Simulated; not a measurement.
A set of 12 reactions (redistribution), with CCSD(T)/CBS values in kJ/mol:

| reaction | ΔE |
| --- | --- |
| `[SiH3][SnH2][SiH3]` + `C=C1C[SiH]1CF` → `F[CH2][SnH2][SiH3]` + `C=C1C[SiH]1[SiH3]` | 35.4 |
| `[CH3][GeH]([F])[F]` + `C=CC[O][AlH2]` → `C=C[CH2][GeH]([F])[F]` + `C[O][AlH2]` | 13.9 |
| `CC(C)N[Si](Cl)(Cl)Cl` + `C[O][GeH]([OH])[O]C` → `O[Si](Cl)(Cl)Cl` + `C[O][GeH]([NH]C(C)C)[O]C` | 3.3 |
| `[OH][GeH2][CH2][SiH](O)F` + `[F][GeH2][Cl]` → `[OH][GeH2][GeH2][F]` + `O[SiH](F)CCl` | 156.7 |
| `Cl[SiH2]O[SiH](Cl)Cl` + `BN(C)CC` → `Cl[SiH2]O[SiH2]Cl` + `CCN(C)BCl` | 10.3 |
| `B[NH][AlH][Cl]` + `BC[O][Al]([F])[SH]` → `BC[O][AlH][Cl]` + `B[NH][Al]([F])[SH]` | -3.1 |
| `[Cl][Al]([Br])[Br]` + `F[SiH2][SiH3]` → `[F][Al]([Cl])[Br]` + `[SiH3][SiH2]Br` | 6.7 |
| `[OH][GeH2][CH2][SiH](O)F` + `BC[SiH2]O` → `O[SiH2][CH2][GeH2][OH]` + `BC[SiH](O)F` | 2.8 |
| `CB([SiH3])Cl` + `O[SiH2][SiH](S)Cl` → `O[SiH2][SiH]([SiH3])S` + `CB(Cl)Cl` | -15.0 |
| `B[SiH2][InH2]` + `N[SiH]1C[SiH2][SiH2]1` → `N[SiH2][InH2]` + `B[SiH]1C[SiH2][SiH2]1` | 10.3 |
| `[SiH3][CH2][AlH][CH2]Cl` + `COB(C)S` → `C[O][AlH][CH2]Cl` + `CB(S)C[SiH3]` | -4.5 |
| `[NH2][In]([NH2])[Cl]` + `BN(C)[SiH2]C` → `[CH3][In]([NH2])[Cl]` + `BN(C)[SiH2]N` | -39.0 |

Gas-phase electronic energies from the program, PBE0-D4/def2-TZVP geometries. CCSD(T)/CBS is the MP2 limit (def2-TZVPP, def2-QZVPP) plus CCSD(T) − MP2 in def2-TZVPP, frozen cores. Functionals use def2-TZVPP. B3LYP here is the variant with VWN-RPA as its local correlation; programs differ in this. def2 core potentials past Kr. For Br, Ge, In, Sn outer-core shells are correlated without core-valence functions, which leaves a few kJ/mol of doubt a bond. Scalar relativity is left out up to krypton. Each species was taken in one conformer, which may not be the lowest. Close contacts that the SMILES don't draw, and that count in the energies: H···Al 1.99 Å in `B[NH][AlH][Cl]`; H···Al 2.02 Å in `B[NH][Al]([F])[SH]`; Cl···Al 2.48 Å in `[SiH3][CH2][AlH][CH2]Cl`; Cl···Al 2.55 Å in `C[O][AlH][CH2]Cl`.

(1) Give the mean, mean absolute and largest difference (level minus CCSD(T)/CBS, kJ/mol) for: ωB97M-V, B2PLYP, PBE, r2SCAN, PBE0, B3LYP, MP2/def2-TZVPP, SCS-MP2/def2-TZVPP, CCSD/def2-TZVPP, MP2/def2-QZVPP, SCS-MP2/def2-QZVPP, HF/CBS(def2), MP2/CBS(def2), CCSD/CBS(def2). (Best estimate.)

The largest T1 diagnostic in the set is 0.015, for `B[SiH2][InH2]` (customary mark 0.02).

CCSD(T)/CBS is a level of theory with its own doubt, and the functionals carry their triple-zeta basis error, so these figures describe this set and don't rank the functionals.

Answers

(1) The program gave:
```json
{"level": "ωB97M-V", "mean": "-0.2", "mean absolute": "2.4", "largest": "-9.0"}
{"level": "B2PLYP", "mean": "-0.9", "mean absolute": "1.8", "largest": "-4.8"}
{"level": "PBE", "mean": "-3.3", "mean absolute": "4.4", "largest": "-20.8"}
{"level": "r2SCAN", "mean": "-1.2", "mean absolute": "1.9", "largest": "-6.6"}
{"level": "PBE0", "mean": "-1.9", "mean absolute": "3.1", "largest": "-11.1"}
{"level": "B3LYP", "mean": "-1.8", "mean absolute": "3.0", "largest": "-16.1"}
{"level": "MP2/def2-TZVPP", "mean": "-0.5", "mean absolute": "2.8", "largest": "12.2"}
{"level": "SCS-MP2/def2-TZVPP", "mean": "-0.5", "mean absolute": "2.0", "largest": "5.7"}
{"level": "CCSD/def2-TZVPP", "mean": "-0.5", "mean absolute": "1.5", "largest": "-3.6"}
{"level": "MP2/def2-QZVPP", "mean": "0.0", "mean absolute": "2.3", "largest": "9.8"}
{"level": "SCS-MP2/def2-QZVPP", "mean": "0.0", "mean absolute": "1.6", "largest": "4.0"}
{"level": "HF/CBS(def2)", "mean": "2.2", "mean absolute": "4.4", "largest": "9.0"}
{"level": "MP2/CBS(def2)", "mean": "0.3", "mean absolute": "2.0", "largest": "8.9"}
{"level": "CCSD/CBS(def2)", "mean": "0.3", "mean absolute": "0.9", "largest": "2.3"}
```

Wall-clock times of runs on species here (4 to 24 atoms): PBE0-D4/def2-TZVPP single point (47 runs), 0.9 to 20 s each on 2 to 6 threads, plus one NVIDIA H100 GPU for 8 of the runs; B97M-V/def2-TZVPP single point (28 runs), 2.7 to 23 s each on 2 to 6 threads, plus one NVIDIA H100 GPU for 3 of the runs; wB97M-V/def2-TZVPP single point (47 runs), 3.4 to 30 s each on 2 to 6 threads, plus one NVIDIA H100 GPU for 8 of the runs; MP2/def2-QZVPP single point (46 runs), 4 to 73 s each on 2 to 6 threads, plus one NVIDIA H100 GPU for 8 of the runs; CCSD(T)/def2-TZVPP single point (47 runs), 5 s to 16 min each on 2 to 6 threads, plus one NVIDIA H100 GPU for 9 of the runs; PBE0-D4/def2-TZVP vibrational analysis (27 runs), 27 s to 17 min each on 2 to 4 threads, plus one NVIDIA H100 GPU for 2 of the runs. They ran on various AMD EPYC, Arm Neoverse and Intel Xeon processors (where recorded). Some hosts and some GPUs were shared, so the times are rough. The program was a development build.
